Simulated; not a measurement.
Coupled-cluster diagnostics for ZnMe(CCH) (C3H4Zn).

Geometry of the singlet (B3LYP-D4/def2-SVP):

Cartesian coordinates in Å:
```
Zn -0.031 -0.012 0.007
C -1.806 -0.697 0.384
H -1.894 -1.754 0.083
H -2.574 -0.125 -0.161
H -2.035 -0.631 1.460
C 1.707 0.658 -0.362
C 2.825 1.090 -0.600
H 3.809 1.470 -0.810
```

Correlated methods freeze 12 core orbitals.

**Question.** Estimate the CCSD(T) correlation energy, the shares of MP2 and (T), T1 and the reference's ⟨S²⟩ for: charge 0, singlet, own geometry in def2-TZVPP; and the rough time on 4 threads of Intel Xeon on a shared host.

**Answer.** 
```tsv
state	basis	correlation (eV)	MP2 share (%)	(T) share (%)	T1	⟨S²⟩ (pure)	wall time
charge 0, singlet, own geometry	def2-TZVPP	-27.366	98.8	4.0	0.015	0.00 (0.00)	98 s
```
Customary marks for T1 are 0.02 (closed shells), 0.045 (open shells) and about 0.05 (3d metals). T1 stays under 0.02 throughout.
